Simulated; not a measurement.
Consider the ligand exchange at a B–Te bond: `[TeH]B1CS1` + NH₃ → `NB1CS1` + H₂Te.

Computed with an electronic-structure code on PBE0-D4/def2-TZVP structures; ΔE is electronic, products minus reactants. CBS: MP2 limit from def2 TZ/QZ plus the TZ coupled-cluster correction, frozen cores. This one scheme is used for every species. DFT in def2-TZVPP. def2 core potentials past Kr. For Te outer-core shells are correlated without core-valence functions, which leaves a few kJ/mol of doubt a bond. One conformer a species, not always the lowest.

```csv
level,ΔE (kJ/mol),difference from CCSD(T)/CBS
LDA (SPW92),-56.9,-19.2
revPBE-D4,-40.9,-3.2
BLYP-D4,-49.6,-11.9
B97M-V,-50.9,-13.2
PBE-QIDH,-44.0,-6.3
PBE,-45.8,-8.1
HF/def2-SVP,-79.8,-42.1
HF/def2-TZVPP,-67.4,-29.7
CCSD(T)/def2-TZVPP,-42.6,-4.9
HF/def2-QZVPP,-67.6,-29.9
CCSD(T)/CBS,-37.7,0
```

Question: What do rigid-rotor, harmonic-oscillator terms from PBE0-D4/def2-TZVP frequencies (298.15 K, 1 bar) make of the CCSD(T)/CBS value? (Best estimate.)

Answer: the program gave: ΔZPE = -6.5 kJ/mol, ΔH = -45.9 kJ/mol, ΔS = 0 J/(mol·K), ΔG = -46.0 kJ/mol.

Largest T1 diagnostic among the species: 0.014.

Leaving LDA and LC-ωPBE aside and taking each functional with its dispersion term where it has one, the values, not all of them listed here, spread over 20.4 kJ/mol, from CAM-B3LYP-D4 to revPBE-D4. LDA lies −11.1 kJ/mol from PBE without D4. In def2-TZVPP, CCSD(T) changes the Hartree–Fock value by +24.7 kJ/mol (the triples alone add +5.6 kJ/mol) and MP2 changes it by +33.4 kJ/mol. From BLYP to BHLYP (50 % exact exchange), in def2-TZVPP and without D4, ΔE moves by −7.5 kJ/mol.

CCSD(T)/CBS has its own doubt, a few kJ/mol and more with outer-core shells, so smaller differences from it don't rank the levels.

Wall-clock times of runs on species here (3 to 8 atoms): BLYP-D4/def2-TZVPP single point (4 runs), 0.25 to 2.5 s each; PBE-D4/def2-TZVPP single point (4 runs), 0.3 to 2.9 s each; CCSD(T)/def2-QZVPP single point (2 runs), 3 to 10 s each; PBE0-D4/def2-TZVP vibrational analysis (4 runs), 1.5 s to 1.9 min each. They ran on 2 threads of various AMD EPYC and Arm Neoverse processors (where recorded). Some hosts were shared, so the times are rough. The program was a development build.
